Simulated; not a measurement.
Reactions of `C[SiH](N)[GeH2][NH2]`.

Computed with an electronic-structure code on PBE0-D4/def2-TZVP structures; ΔE is electronic, products minus reactants. CCSD(T)/CBS is the MP2 limit (def2-TZVPP, def2-QZVPP) plus CCSD(T) − MP2 in def2-TZVPP, frozen cores. This one scheme is used for every species. Functionals use def2-TZVPP. For Br, Ga, Ge outer-core shells are correlated without core-valence functions, which leaves a few kJ/mol of doubt a bond. Scalar relativity is left out up to krypton. Each species was taken in one conformer, which may not be the lowest.

| reaction | CCSD(T)/CBS(def2) (kJ/mol) |
| --- | --- |
| `C[SiH](N)[GeH2][NH2]` → `[GeH2]` + `C[SiH](N)N` | 114 |
| `C[SiH](N)[GeH2][NH2]` → `[NH2][GeH]` + `C[SiH2]N` | ? |
| `C[SiH](N)[GeH2][NH2]` + HBr → `C[SiH](N)Br` + `[NH2][GeH3]` | -105 |
| `C[SiH](N)[GeH2][NH2]` + H₂O → `C[SiH](N)O` + `[NH2][GeH3]` | ? |
| `C[SiH](N)[GeH2][NH2]` + H₂O → `[NH2][GeH2][OH]` + `C[SiH2]N` | -18 |
| `C[SiH](N)[GeH2][NH2]` → `[NH2][GeH2][NH2]` + `C[SiH]` | ? |
| `C[SiH](N)[GeH2][NH2]` + `[GaH3]` → `C[SiH](N)[GaH2]` + `[NH2][GeH3]` | 4 |
| `C[SiH](N)[GeH2][NH2]` + H₂S → `C[SiH](N)S` + `[NH2][GeH3]` | -57 |
| `C[SiH](N)[GeH2][NH2]` + H–F → `[NH2][GeH2][F]` + `C[SiH2]N` | -62 |
| `C[SiH](N)[GeH2][NH2]` + H₂ → `N[SiH2][GeH2][NH2]` + CH₄ | -17 |

(1) Fill in the missing values. (Estimate.)

Largest T1 diagnostic: 0.015, for `[NH2][GeH]`.

## Answers

(1) The program gave: `C[SiH](N)[GeH2][NH2]` → `[NH2][GeH]` + `C[SiH2]N`: +92.5 kJ/mol; `C[SiH](N)[GeH2][NH2]` + H₂O → `C[SiH](N)O` + `[NH2][GeH3]`: -96.0 kJ/mol; `C[SiH](N)[GeH2][NH2]` → `[NH2][GeH2][NH2]` + `C[SiH]`: +280.8 kJ/mol.

Wall times of runs on species here (2 to 15 atoms): PBE0-D4/def2-TZVPP single point (22 runs), 0.05 to 4.2 s each on 2 to 4 threads, plus one NVIDIA H100 GPU for one of the runs; PBE0-D4/def2-TZVP vibrational analysis (19 runs), 0.15 s to 2.8 min each on 2 to 4 threads. They ran on various AMD EPYC and Arm Neoverse processors (where recorded). Some hosts and some GPUs were shared, so the times are rough. The program was a development build.
